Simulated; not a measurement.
Cl₅Nb, charge +1, doublet, at a GFN2-xTB geometry (such geometries of metal compounds can be far from the true shape) (the multiplicity is a formal guess) (core potentials on Nb). Base run: BLYP/def2-SVP.

Here is a job for the program.
Input:
```yaml
crystal:
  periodic: [false, false, false]
  atoms:
    - {symbol: Nb, position_ang: [0.02729002, 0.16592046, -0.13871072]}
    - {symbol: Cl, position_ang: [1.97824464, -0.18680081, -1.05168105]}
    - {symbol: Cl, position_ang: [0.62431961, -1.30473457, 1.84570697]}
    - {symbol: Cl, position_ang: [-1.22195116, 0.76817675, -1.85553039]}
    - {symbol: Cl, position_ang: [-1.47094980, -1.62636147, 0.27666815]}
    - {symbol: Cl, position_ang: [0.02451960, 1.94955898, 1.11937393]}
basis:
  gaussian:
    orbitals: def2-SVP
hamiltonian:
  xc: blyp
total_charge: 1
magnetization: {spin_polarized: true, initial_magnetization: 1}
```

The base run was repeated with changes; each row names its change, and settings that it needs were set with it.

```csv
change,ΔE vs base (kcal/mol),<S^2>
base,0.000,0.753
charge = 1; multiplicity = 4; reference = restricted open-shell,78.9,3.750
charge = 1; multiplicity = 4,78.1,3.753
reference = restricted open-shell,0.431,0.750
charge = 1; multiplicity = 6,172.5,8.754
charge = 2; multiplicity = 3; reference = restricted open-shell,359.0,2.000
charge = 2; multiplicity = 1,356.3,0.000
charge = 3; multiplicity = 2; reference = restricted open-shell,841.1,0.750
charge = 0; multiplicity = 1,-194.7,0.000
charge = 2; multiplicity = 3,358.3,2.006
charge = 3; multiplicity = 2,840.0,1.077
```

All states are at the same geometry, so the differences are vertical. Another spin state of an ion may lie lower. Anions depend strongly on diffuse functions, and one that lies above the neutral species isn't bound at this level. A row whose <S^2> is well above S(S+1) is a mixture of spin states.
